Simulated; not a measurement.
Molecule: 3-fluorocyclobutan-1-one, C₄H₅FO, charge 0, multiplicity 1. 
Structure (B3LYP-D3(BJ)/def2-TZVP minimum search):
```xyz
11

O      1.4156     1.8265     0.0167
C      0.6833     0.8831     0.0023
C      0.8879    -0.6179    -0.2294
C     -0.6449    -0.7395    -0.3775
F     -1.2229    -1.6932     0.4459
C     -0.8365     0.7155     0.1046
H      1.2403    -1.1215     0.6738
H      1.5163    -0.9040    -1.0716
H     -0.9887    -0.9296    -1.3933
H     -1.4467     1.3872    -0.4977
H     -1.1774     0.7480     1.1421
```
Charge 0, spin multiplicity 1.

Property: atomisation energy (electronic, to ground-state atoms), in eV. Valence correlation only, unless marked. Open shells are spin-unrestricted. No spin-orbit coupling. No relativistic terms. The coupled-cluster limit lacks core correlation, which all-electron functionals hold. CBS(X,Y): correlation extrapolated as X^-3; Hartree-Fock from the larger set. The bracket is a focal-point correction in the basis named.

```json
[
 {"level": "BLYP-D4/def2-TZVPD", "program": "unnamed code + dftd4", "atomisation energy (eV)": "49.19"},
 {"level": "HSE06-D4/def2-TZVPD", "program": "unnamed code + dftd4", "atomisation energy (eV)": "49.70"},
 {"level": "LC-wPBE-D3(BJ)/def2-TZVPD", "program": "unnamed code + dftd3", "atomisation energy (eV)": "[?]"},
 {"level": "wB97X-V/def2-TZVPD", "program": "unnamed code", "atomisation energy (eV)": "[?]"},
 {"level": "SCS-MP2/aug-cc-pVDZ", "program": "unnamed code", "atomisation energy (eV)": "46.44"},
 {"level": "RI-MP2/CBS(cc-pVTZ,cc-pVQZ)+[CCSD(T)-MP2]/cc-pVTZ", "program": "unnamed code", "atomisation energy (eV)": "[?]"}
]
```

Q: Complete the blanks.

A: 
- LC-wPBE-D3(BJ)/def2-TZVPD, atomisation energy (eV): 49.63
- wB97X-V/def2-TZVPD, atomisation energy (eV): 49.23
- RI-MP2/CBS(cc-pVTZ,cc-pVQZ)+[CCSD(T)-MP2]/cc-pVTZ, atomisation energy (eV): 49.02
